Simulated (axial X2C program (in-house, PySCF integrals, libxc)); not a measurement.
# Which molecule has these constants?

Computed with an in-house all-electron X2C program for linear molecules (integrals from PySCF), spin-free (one-electron X2C) or two-component (2c: spin–orbit coupling with atomic mean-field Coulomb and Gaunt terms, which also bring small scalar terms), in Dyall basis sets with cores contracted in-house; open shells are unrestricted.

A two-component CCSD(T) calculation in a Dyall 3-zeta basis gave Re = 2.806 Å, ωe = 301.7 cm⁻¹, De = 1.96 eV, Ω = 3/2.

Question: Which molecule is it?
A. FrC
B. RbC
C. LiC
D. KC
E. CsC

Answer: A. The others have RbC 2.648 Å and 327.8 cm⁻¹ (Ω = 3/2); CsC 2.751 Å and 307.8 cm⁻¹ (Ω = 3/2); LiC 1.895 Å and 687.8 cm⁻¹ (Ω = 3/2); KC 2.534 Å and 364.5 cm⁻¹ (Ω = 3/2).

Frozen shells (counts by l): FrC Fr 5s4p3d1f, C 1s, 13 electrons correlated; RbC Rb 3s2p1d, C 1s, 13 electrons correlated; CsC Cs 4s3p2d, C 1s, 13 electrons correlated; LiC C 1s, Li 1s, 5 electrons correlated; KC K 2s1p, C 1s, 13 electrons correlated. Coupled cluster in natural virtuals with an MP2 remainder. Where the outer core of a metal is frozen, bonds come out longer and ionisation energies lower.

Each entry is the lowest single determinant of a limited PBE0 search at one distance. De goes to single-determinant-based atoms at the same level (for ions the charge split of lowest energy) and is withheld (n/a) where an atom does not fit its ground term or J level. Main or longest-lived isotopes. One determinant is a doubtful description, or other states lie close, for FrC, RbC, CsC, LiC, KC; these need not be ground states, and all values refer to the states named. With several unpaired electrons the Ω given is that of one determinant, not necessarily of the lowest component. Some light 2c atoms are not at their ground J level, so De misses part of their lowering (0.04 eV or less).

Time and hardware: 5 timed runs behind this (inputs of 2 atoms) took 2.6 to 70 s of wall time each (median 40 s), on one thread of various AMD EPYC and Arm Neoverse processors (where recorded). Some hosts were shared with other jobs.
